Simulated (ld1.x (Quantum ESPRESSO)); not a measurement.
# Which change was made? (Np, TM)

```
Element                 : neptunium (Np)
Generator               : ld1.x (Quantum ESPRESSO) 7.5
Type                    : norm-conserving Troullier–Martins (Kleinman–Bylander form)
Functional              : PBEsol
Relativity              : scalar-relativistic
Frozen core             : [Xe] 4f14 5d10
Valence charge          : 15
Reference configuration : 5f4 6s2 6p6 6d1 7s1 7p1
Partial waves           : 6s (bound): rc 1.45 bohr; 6p (bound): rc 2.00 bohr; 5f (bound): rc 1.55 bohr; 6d (bound): rc 2.50 bohr
Local potential         : the d channel
Core correction         : none
```

Occupied shells without a wave of their own: 7p, 7s. They enter only through the test configuration that unscreens the potential.

Cutoffs, loose and tight: the cutoffs (Ry, on a coarse ladder) from which the occupation-weighted sum of valence levels, in a spherical-Bessel basis at the reference potential, stays within 10 and 1 mRy of its value at 400 Ry. They do not see the model core or the augmentation charge, which bear on the density cutoff. Test errors are all-electron minus pseudo excitation energies from the reference, over the configurations 5f4 6s2 6p6 6d1 7s2 7p0; 5f4 6s2 6p6 6d1 7s1 7p0; 5f4 6s2 6p6 6d1 7s0 7p0; 5f3 6s2 6p6 6d1 7s2 7p0; 5f4 6s2 6p6 6d0 7s2 7p1; 5f3 6s2 6p6 6d2 7s1 7p0; 5f4 6s2 6p6 6d1 7s0 7p2; variants that change the core or the reference have their own tests.

The base gives: outcome: generated, misses its reference levels by 0.42 eV; cutoff, loose: 100 Ry; cutoff, tight: 120 Ry; bound ghosts: none; largest test error (meV): +916.

On the changes marked as counting shells twice: ld1.x takes every shell without a wave as core, so the model core holds the marked electrons as well and exchange and correlation see them twice. This cancels in the reference configuration, but the file is broken for other ones, and its errors say nothing about a proper core correction.

**Question.** After one change the result is: outcome: generated, misses its reference levels by 0.39 eV; cutoff, loose: 100 Ry; cutoff, tight: 120 Ry; bound ghosts: none; largest test error (meV): -1867. Which change was it?
A. core correction a·sin(br)/r model core inside 0.78 bohr (7p, 7s counted twice)
B. type RRKJ; local potential the s channel; rho0 0.01
C. reference 5f4 6s2 6p6 6d1 7s2 7p0
D. local potential all-electron potential smoothed inside 1.10 bohr (lloc = -1)

**Answer.** C. The others give: core correction a·sin(br)/r model core inside 0.78 bohr (7p, 7s counted twice) → outcome: generated, misses its reference levels by 0.42 eV; cutoff, loose: 100 Ry; cutoff, tight: 120 Ry; bound ghosts: none; largest test error (meV): -1262 | type RRKJ; local potential the s channel; rho0 0.01 → outcome: failed: compute_phi: phi has nodes before r_c | local potential all-electron potential smoothed inside 1.10 bohr (lloc = -1) → outcome: generated, misses its reference levels by 8.79 eV; bound ghosts: not determined; largest test error (meV): no test is counted, since the test run did not reproduce the reference configuration.

Time and hardware: 5 timed runs behind this (1 unconverged or failed) lasted 0.14 to 9.4 s of wall time each (median 4.5 s), on one thread (processor not recorded).
